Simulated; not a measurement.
norbornadiene (C$_{7}$H$_{8}$), singlet, geometry from GFN2-xTB. Base run: BLYP/6-31G.

The program was given this input:
Input:
```yaml
crystal:
  periodic: [false, false, false]
  atoms:
    - {symbol: C, position_ang: [1.26683248, -0.42587208, 0.62680556]}
    - {symbol: C, position_ang: [0.89168852, 0.82650885, 0.83719261]}
    - {symbol: C, position_ang: [-0.27704302, 1.10829002, -0.09587700]}
    - {symbol: C, position_ang: [-1.40792330, 0.21291814, 0.38927447]}
    - {symbol: C, position_ang: [-1.03277934, -1.03946279, 0.17888741]}
    - {symbol: C, position_ang: [0.35271100, -0.99408137, -0.44905367]}
    - {symbol: C, position_ang: [0.18130047, 0.27364395, -1.30565395]}
    - {symbol: H, position_ang: [2.03257531, -0.99489330, 1.11860469]}
    - {symbol: H, position_ang: [1.27385789, 1.53800964, 1.54410621]}
    - {symbol: H, position_ang: [-0.52455777, 2.15356942, -0.25703564]}
    - {symbol: H, position_ang: [-2.30550390, 0.58295143, 0.84691851]}
    - {symbol: H, position_ang: [-1.54678647, -1.94995151, 0.42141699]}
    - {symbol: H, position_ang: [0.69056719, -1.90300486, -0.93849820]}
    - {symbol: H, position_ang: [-0.58178580, 0.17473263, -2.07752916]}
    - {symbol: H, position_ang: [1.11291274, 0.62691820, -1.74743596]}
basis:
  gaussian:
    orbitals: 6-31G
hamiltonian:
  xc: blyp
```

Each row names what was changed in the base input (with any setting that the change needs).

```tsv
change	ΔE vs base (mEh)
base	0.000
accuracy = high	0.015
final_grid = 14, 28, 59	0.001
lower_state_search = light	0.000
final_grid = 4, 8, 17	0.785
lower_state_search = off	0.000
final_grid = 6, 12, 29	-0.008
point_charge = charge:1.0 position_ang:4.115, -2.2976, -2.9934	-2.562
fitting.mean_field = def2-universal-JKFIT	-0.117
lower_state_search = full	0.000
nuclear_model = gaussian	0.023
```
